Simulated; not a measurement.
Correlation energies from several functionals, in hartree. Species: Tc+ [Kr] 4d5 5s1; Si3+ [Ne] 3s1; Ca2+ [Ar]; Rb8+ [Ar] 3d10 4s1. Method: non-relativistic Kohn-Sham, r2SCAN, spin-polarised, spherical densities, point nucleus; meta-GGA in the generalised Kohn-Sham scheme; computed with a radial shooting solver on a logarithmic mesh with Libxc functionals. Every spin shell is full or empty, so the densities are truly spherical. Functionals are evaluated on that one density, not self-consistently.

functional,Tc+,Si3+,Ca2+,Rb8+
PW92,-3.8814,-0.90839,-1.5131,-2.9119
VWN5,-3.8995,-0.91307,-1.5201,-2.9255
Wigner,-2.0915,-0.54672,-0.94696,-1.5530
Chachiyo,-3.8242,-0.89279,-1.4872,-2.8751
PBE,-2.1193,-0.40102,-0.74163,-1.5063
PBEsol,-2.4095,-0.47480,-0.85936,-1.7219
P86,-2.4022,-0.45357,-0.84385,-1.7227
PW91,-2.2970,-0.44607,-0.81293,-1.6492
AM05,-3.6070,-0.81991,-1.3777,-2.6957
OP (B88),-1.9627,-0.44275,-0.76832,-1.4599
TPSS,-2.1172,-0.40244,-0.74602,-1.5077
revTPSS,-2.1438,-0.41192,-0.76174,-1.5245
B95,-2.5577,-0.48079,-0.87993,-1.8738

Time and hardware: 4 timed runs behind this needed 0.08 to 0.14 s of wall time each, on one thread (processor not recorded).
